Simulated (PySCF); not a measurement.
The scaffold silaethenyl-X carries different groups X. All species are isolated molecules in the gas phase. One relaxed conformer stands for each flexible species; it need not be the lowest. Strings in code marks are SMILES.

Level of theory: PBE0-D3(BJ)/def2-TZVP (PySCF). Excitations are Tamm–Dancoff values on a coarser integration grid. The basis has no diffuse functions, so Rydberg states are missing or too high.

```
species                                                   brightest of the four lowest singlets (TDA) (eV)  HOMO (eV)  S1–T1 gap (TDA) (eV)  S1 oscillator strength  LUMO (eV)
--------------------------------------------------------  ------------------------------------------------  ---------  --------------------  ----------------------  ---------
X = borono (`C=[SiH]B(O)O`)                                                                           4.98      -6.25                  2.76                   0.357      -1.44
X = siloxy                                                                                             ___      -6.27                   ___                     ___      -0.45
X = cyclopropyl (`[SiH](=C)C1CC1` (C–Si–C–C torsion 0°))                                              5.47      -6.14                  2.69                   0.314        ___
X = propynyl (`C=[SiH]C#CC`)                                                                          4.96      -6.20                  2.50                     ___      -1.29
```

Q: Some entries are withheld; supply them.

A: 
- X = siloxy, brightest of the four lowest singlets (TDA) (eV): 5.70
- X = siloxy, S1–T1 gap (TDA) (eV): 1.69
- X = siloxy, S1 oscillator strength: 0.019
- X = cyclopropyl (`[SiH](=C)C1CC1` (C–Si–C–C torsion 0°)), LUMO (eV): -0.70
- X = propynyl (`C=[SiH]C#CC`), S1 oscillator strength: 0.005
